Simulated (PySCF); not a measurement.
Cartesian coordinates (Å):
```xyz
8

Al     2.0833    -0.3314     0.0687
C      0.1974    -0.0296     0.0685
Si    -1.6090     0.2590     0.0708
H      2.6485    -1.6951    -0.5071
H      3.0452     0.7882     0.6449
H     -1.9171     1.6985     0.2976
H     -2.2465    -0.5388     1.1553
H     -2.2018    -0.1508    -1.2329
```
Charge 0, spin multiplicity 3.

Question: Give the highest occupied spin orbital, total energy and dipole moment at the level PBE0-D3(BJ)/def2-TZVP run with PySCF 2.14.0.

Answer: 
```yaml
highest_occupied_spin_orbital: -7.12 eV
total_energy: -572.6417 Ha
dipole_moment: 0.10 D
```
